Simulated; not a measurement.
Fl, 114 electrons, occupied as [Rn] 5f14 6d9.5 7s2 7p2 7d0.5 (fractional occupations, a model configuration). Calculated with a radial shooting solver on a logarithmic mesh with Libxc functionals: non-relativistic Kohn-Sham, revPBE, spin-polarised, spherical densities, point nucleus; open shells are filled with parallel spins first (spin-orbit coupling, left out, can overturn this in heavy ions); relativity is left out, which matters for an element this heavy.

Normalised radial functions P(r) = r R(r), r in bohr:

r           7p up  7p down    7d up
0.002216   0.0024   0.0024   0.0000
0.003787   0.0063   0.0063   0.0001
0.006524   0.0160   0.0159   0.0003
0.01115    0.0353   0.0352   0.0013
0.01906    0.0619   0.0617   0.0049
0.03284    0.0637   0.0635   0.0147
0.05612   -0.0172  -0.0172   0.0288
0.09592   -0.0950  -0.0947   0.0195
0.1653     0.0713   0.0712  -0.0330
0.2825     0.0442   0.0440  -0.0097
0.4828    -0.1733  -0.1726   0.0590
0.8318     0.2427   0.2421  -0.0579
1.422      0.0035  0.0000  -0.0798
2.43      -0.5788  -0.5718   0.1096
4.186     -0.4606  -0.4598   0.2847
7.155     -0.1017  -0.1173   0.3044
12.23     -0.0051  -0.0063   0.2297
21.07     0.0000  0.0000   0.0900
36.01     0.0000  0.0000   0.0100

7p up: eigenvalue -5.754 eV, 5 radial nodes at r = 0.0519, 0.140, 0.303, 0.627, 1.43 bohr, <r> = 3.40 bohr, 90 % of the charge inside 4.98 bohr. 7p down (empty): eigenvalue -4.402 eV, 5 radial nodes at r = 0.0519, 0.140, 0.303, 0.626, 1.42 bohr, <r> = 3.47 bohr, 90 % of the charge inside 5.16 bohr. 7d up: eigenvalue -0.414 eV, 4 radial nodes at r = 0.120, 0.298, 0.676, 1.85 bohr, <r> = 9.58 bohr, 90 % of the charge inside 16.3 bohr.

The calculation behind this took 0.32 s of wall time on one thread of Arm Neoverse V2. The host was shared, so the time is rough.
